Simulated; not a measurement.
Effect of the nuclear size on neutral meitnerium, [Rn] 5f14 6d7 7s2. All-electron calculation, Dirac Kohn-Sham, PBE, spin-unpolarised, spherical densities, finite nucleus; open shells fill j = l - 1/2 first; Fermi nuclear charge, rms radius 6.02 fm. Program: a radial shooting solver on a logarithmic mesh with Libxc functionals. The rms radius is varied about that value; shifts are against it.

rms radius (fm)  total energy shift (eV)  density at nucleus (e/bohr^3)  1s1/2 shift (meV)  2s1/2 shift (meV)  6s1/2 shift (meV)  6p1/2 shift (meV)  7s1/2 shift (meV)  6d5/2 shift (meV)  7p1/2 (empty) shift (meV)
5.3334                              -426                      2.969e+07            -154000             -31600               -143              -14.1              -13.3               5.90                       1.05
5.5441                              -296                      2.871e+07            -107000             -22000              -99.5              -9.84              -9.23               4.10                      0.726
6.0196                                 0                      2.675e+07              0.000              0.000              0.000              0.000              0.000              0.000                      0.000
6.2724                               159                      2.581e+07              57400              11800               53.3               5.30               4.94              -2.20                     -0.388
7.5185                               954                      2.206e+07             345000              70700                320               32.1               29.6              -13.2                      -2.32

Slopes of the eigenvalues against <r^2> in GHz/fm^2, as finite differences over the two radii next to the reference (eigenvalue slopes, not the field-shift constants of lines): 1s1/2 4620000, 2s1/2 949000, 6s1/2 4290, 6p1/2 426, 7s1/2 398, 6d5/2 -177, 7p1/2 (empty) -31.3.

Time and hardware: 5 timed runs behind this took 0.33 to 0.34 s of wall time each (median 0.33 s), on one thread (processor not recorded).
